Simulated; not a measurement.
Results of a calculation; reference values are marked as such.
Exchange energies: the exact (Fock) value of the Kohn-Sham orbitals and density-functional approximations, as 100 (|E| - |E exact|)/|E exact|, negative where the magnitude is too small. Species: P [Ne] 3s2 3p3; Rn [Rn]; Pd [Kr] 4d10. Code: a radial shooting solver on a logarithmic mesh with Libxc functionals. Model: non-relativistic Kohn-Sham, exchange-only B88, spin-polarised, spherical densities, point nucleus. Every spin shell is full or empty, so the densities are truly spherical. Functionals are evaluated on that one density, not self-consistently.

[
 {"functional": "exact (hartree)", "P": "-22.5888", "Rn": "-387.315", "Pd": "-138.892"},
 {"functional": "LDA", "P": "-8.06", "Rn": "-3.72", "Pd": "-4.95"},
 {"functional": "PBEsol", "P": "-3.51", "Rn": "-1.78", "Pd": "-2.26"},
 {"functional": "PW91", "P": "-0.09", "Rn": "0.00", "Pd": "+0.07"},
 {"functional": "AM05", "P": "-7.04", "Rn": "-3.54", "Pd": "-4.59"},
 {"functional": "SOGGA", "P": "-3.55", "Rn": "-1.79", "Pd": "-2.27"},
 {"functional": "EV93", "P": "+1.36", "Rn": "-0.58", "Pd": "-0.17"},
 {"functional": "TPSS", "P": "+0.26", "Rn": "-0.48", "Pd": "-0.18"},
 {"functional": "revTPSS", "P": "-0.41", "Rn": "-0.93", "Pd": "-0.83"},
 {"functional": "r2SCAN", "P": "+0.05", "Rn": "-0.22", "Pd": "-0.04"}
]

Timing: 3 timed runs behind this took 0.19 to 0.42 s of wall time each, on one thread (processor not recorded).
